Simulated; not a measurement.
Reactions of `B[SiH](C)OC`.

Computed with an electronic-structure code on PBE0-D4/def2-TZVP structures; ΔE is electronic, products minus reactants. CCSD(T)/CBS is the MP2 limit (def2-TZVPP, def2-QZVPP) plus CCSD(T) − MP2 in def2-TZVPP, frozen cores. This one scheme is used for every species. Elements past krypton have def2 core potentials. For Sn outer-core shells are correlated without core-valence functions, which leaves a few kJ/mol of doubt a bond. Each species was taken in one conformer, which may not be the lowest. Close contacts that the SMILES don't draw, and that count in the energies: Cl···B 2.10 Å in `[BH2][SnH2][CH2]Cl`.

(1) Order these by ΔE at CCSD(T)/CBS, lowest first. (Estimate.)
A. `B[SiH](C)OC` → `BOC(C)[SiH3]`
B. `B[SiH](C)OC` + orthosilicic acid → `CO[SiH](C)O[Si](O)(O)O` + BH₃
C. `B[SiH](C)OC` → `BC(O)[SiH2]C`
D. `B[SiH](C)OC` + `[SiH3][SnH2][CH2]Cl` → `[BH2][SnH2][CH2]Cl` + `CO[SiH](C)[SiH3]`
E. `B[SiH](C)OC` + `C#CCCCC` → `B[SiH](C)C#C` + `CCCCOC`
F. `B[SiH](C)OC` + propane → `B[SiH2]C` + `COC(C)C`
G. `B[SiH](C)OC` + `C=C(O)S` → `CO[SiH](C)S` + `BC(=C)O`
H. `B[SiH](C)OC` + `F[Si@H]1C[C@@H]1Cl` → `B[C@@H]1C[Si@@H]1F` + `CO[SiH](C)Cl`

Largest T1 diagnostic: 0.013, for `BOC(C)[SiH3]`.

## Answers

(1) H (-269.0 kJ/mol), G (-170.8 kJ/mol), B (-159.0 kJ/mol), A (-36.1 kJ/mol), D (+6.7 kJ/mol), C (+60.9 kJ/mol), E (+100.4 kJ/mol), F (+146.9 kJ/mol).

Wall times of runs on species here: PBE0-D4/def2-TZVP vibrational analysis (11 runs), 3.5 s to 6.5 min each. They ran on 2 to 4 threads of various AMD EPYC, Arm Neoverse and Intel Xeon processors (where recorded), plus one NVIDIA H100 GPU for one of the runs. Some shared hosts and GPUs; development build.
